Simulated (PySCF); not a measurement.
lithium atom (Li), doublet.

Input for PySCF:
```python
from pyscf import gto, scf, dft

mol = gto.Mole()
mol.atom = '''
    Li    0.000000    0.000000    0.000000
'''
mol.basis = 'def2-sv(p)'
mol.charge = 0
mol.spin = 1
mol.verbose = 4
mol.build()

mf = dft.UKS(mol)
mf.xc = 'b3lyp'
mf.kernel()
```

Question: What is the computed number of basis functions (B3LYP/def2-SV(P) (PySCF))?

Answer: 9

Question: Give the <S^2> at the level B3LYP/def2-SV(P).

Answer: 0.750

Question: What HOMO energy does B3LYP/def2-SV(P) give?

Answer: -3.60 eV

Question: Give the total energy at the level B3LYP/def2-SV(P).

Answer: -7.484981 Ha

These values belong to the state on which the SCF converged, which isn't shown to be the lowest.
